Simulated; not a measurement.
Reactions of `[SiH3]BS[SiH3]`.

Gas-phase electronic energies from the program, PBE0-D4/def2-TZVP geometries. CCSD(T)/CBS is the MP2 limit (def2-TZVPP, def2-QZVPP) plus CCSD(T) − MP2 in def2-TZVPP, frozen cores. This one scheme is used for every species. Double bonds are as drawn, so ΔE can hold a change between cis and trans. Functionals use def2-TZVPP. B3LYP here is the variant with VWN-RPA as its local correlation; programs differ in this. For Ga outer-core shells are correlated without core-valence functions, which leaves a few kJ/mol of doubt a bond. Scalar relativity is left out up to krypton. One conformer a species, not always the lowest.

```csv
reaction,PBE-D4 (kJ/mol),CCSD/CBS(def2) (kJ/mol),B3LYP-D4 (kJ/mol),HF/CBS(def2) (kJ/mol),CCSD(T)/CBS(def2) (kJ/mol)
`[SiH3]BS[SiH3]` + HCl → `[SiH3]BCl` + `[SiH3]S`,9,3,5,-12,6
`[SiH3]BS[SiH3]` + `NC=O` → `O=CN[SiH3]` + `BS[SiH3]`,-42,-65,-58,-78,-63
`[SiH3]BS[SiH3]` + `CCCC(=O)O` → `O=C(O)C[SiH3]` + `CCBS[SiH3]`,-38,-45,-44,-50,-44
`[SiH3]BS[SiH3]` + `C[SiH2]O` → `C[SiH2]O[SiH3]` + `BS[SiH3]`,-93,-122,-119,-150,-117
`[SiH3]BS[SiH3]` + `BN=C` → `C=NB[SiH3]` + `BS[SiH3]`,-6,-5,-5,-5,-5
`[SiH3]BS[SiH3]` + `C/C=C/CCC` → `C/C=C\C[SiH3]` + `CCBS[SiH3]`,-39,-43,-44,-45,-42
`[SiH3]BS[SiH3]` + `BS[SiH2][SiH2]C` → `BS[SiH2][SiH2][SiH3]` + `CSB[SiH3]`,65,84,77,96,81
`[SiH3]BS[SiH3]` + `C[SiH](O)[GaH2]` → `O[SiH]([SiH3])[GaH2]` + `CBS[SiH3]`,-28,-20,-23,-19,-20
`[SiH3]BS[SiH3]` + `BO` → `BOB[SiH3]` + `[SiH3]S`,13,-7,-3,-34,-1
```

Largest T1 diagnostic: 0.017, for `C=NB[SiH3]`.

Wall-clock times of runs on species here (2 to 18 atoms): PBE0-D4/def2-TZVPP single point (24 runs), 0.2 to 6.5 s each on 2 to 4 threads, plus one NVIDIA H100 GPU for 2 of the runs; PBE0-D4/def2-TZVP vibrational analysis (19 runs), 1.5 s to 6.1 min each on 2 to 4 threads. They ran on various AMD EPYC, Arm Neoverse and Intel Xeon processors (where recorded). Some hosts and some GPUs were shared, and the program was a development build.
